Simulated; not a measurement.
Calculated with an electronic-structure code (gas phase, PBE0-D4/def2-TZVP geometries, no zero-point term in ΔE). CCSD(T)/CBS is the MP2 limit (def2-TZVPP, def2-QZVPP) plus CCSD(T) − MP2 in def2-TZVPP, frozen cores. This one scheme is used for every species. Functionals use def2-TZVPP. Each species was taken in one conformer, which may not be the lowest.

`OC1[SiH2]N[SiH2]1` + SiH₄ → `[SiH3]C1[SiH2]N[SiH2]1` + H₂O  (formal exchange of groups at a C–O bond)

(1) Is it downhill or uphill in electronic energy at CCSD(T)/CBS, and by how much? (Best estimate.)

(2) What do these levels give: r2SCAN-D4, B2PLYP, SCS-MP2/def2-TZVPP, CCSD/def2-TZVPP, SCS-MP2/def2-QZVPP, HF/CBS(def2)? (Best estimate.)

Largest T1 diagnostic among the species: 0.012.

Results:

(1) The calculation gave: Downhill: ΔE = -155.0 kJ/mol.

(2) The program gave: r2SCAN-D4 -145.6, B2PLYP -139.0, SCS-MP2/def2-TZVPP -150.6, CCSD/def2-TZVPP -147.2, SCS-MP2/def2-QZVPP -154.5, HF/CBS(def2) -133.1 kJ/mol.

In def2-TZVPP, CCSD(T) changes the Hartree–Fock value by −16.7 kJ/mol (the triples alone add −1.6 kJ/mol) and MP2 changes it by −30.5 kJ/mol. From PBE to PBE0 (25 % exact exchange), in def2-TZVPP and without D4, ΔE moves by −9.3 kJ/mol.

Wall times of runs on species here (3 to 14 atoms): PBE0-D4/def2-TZVPP single point (4 runs), 0.2 to 6 s each; CCSD(T)/def2-TZVPP single point (4 runs), 0.3 s to 16 min each. They ran on 2 to 4 threads of Arm Neoverse V1 or Arm Neoverse V2 (where recorded). Some hosts were shared, so the times are rough. The program was a development build.
